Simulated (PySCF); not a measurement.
Finite-field polarisability of Fe⁺ (iron, charge +1)

[Ar] 3d6 4s1, high-spin 6D determinant. Computed with PySCF 2.14 in aug-cc-pVDZ, with the non-relativistic Hamiltonian (point nucleus). Frozen: [Ar]. Energy changes in a uniform field (μhartree):

| axis | F (au) | HF | MP2 | CCSD | CCSD(T) |
| --- | --- | --- | --- | --- | --- |
| x | 0.0024 | -100.425 | -87.688 | -89.825 | -89.514 |
| x | 0.0048 | -401.615 | -350.772 | -359.277 | -358.039 |
| z | 0.0023 | -103.111 | -88.845 | -90.482 | -90.026 |
| z | 0.0046 | -412.220 | -355.327 | -361.829 | -360.007 |

By symmetry the remaining axis equals x.

Derive α along x at CCSD(T) from the two fields.

With ΔE = −αF²/2 − γF⁴/24, α = −(16 ΔE(F) − ΔE(2F))/(6F²) = 31.08 bohr³.

And the mean polarisability at each level?

The components xx, yy, zz at CCSD(T) are 31.08, 31.08, 34.04, the third axis being equal by symmetry to one of the two computed. Means: HF 36.24, MP2 31.49, CCSD 32.20, CCSD(T) 32.07 bohr³.

A double-zeta set is small for polarisabilities.
